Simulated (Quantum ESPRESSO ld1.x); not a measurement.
Md98+, configuration [He] 2s1. All-electron calculation, Dirac Kohn-Sham, relativistic LDA (MacDonald-Vosko exchange, VWN5 correlation), spin-unpolarised, spherical densities, point nucleus. Program: ld1.x of Quantum ESPRESSO 7.5.

Radial electron density D(r) = 4 pi r^2 rho(r):

```
   r/bohr * D(r) (the largest magnitude, 136, reaches the edge; | marks zero)
 0.000547 |      *
0.0006575 |       *
0.0007903 |         *
0.0009499 |            *
 0.001142 |               *
 0.001373 |                  *
  0.00165 |                       *
 0.001983 |                           *
 0.002384 |                                *
 0.002865 |                                      *
 0.003444 |                                           *
  0.00414 |                                                *
 0.004976 |                                                    *
 0.005981 |                                                      *
  0.00719 |                                                      *
 0.008642 |                                                   *
  0.01039 |                                              *
  0.01249 |                                      *
  0.01501 |                             *
  0.01804 |                     *
  0.02169 |              *
  0.02628 |          *
  0.03158 |         *
  0.03796 |         *
  0.04563 |        *
  0.05485 |      *
  0.06593 |   *
  0.07925 | *
  0.09526 |*
   0.1145 *
   0.1376 *
   0.1654 *
```

D(r) has 1 maximum, at r = 0.00653 bohr.

Cost: the calculation behind this took 0.57 s (wall time) on one thread of Intel Xeon at 2.6 GHz. The host was shared with other jobs.
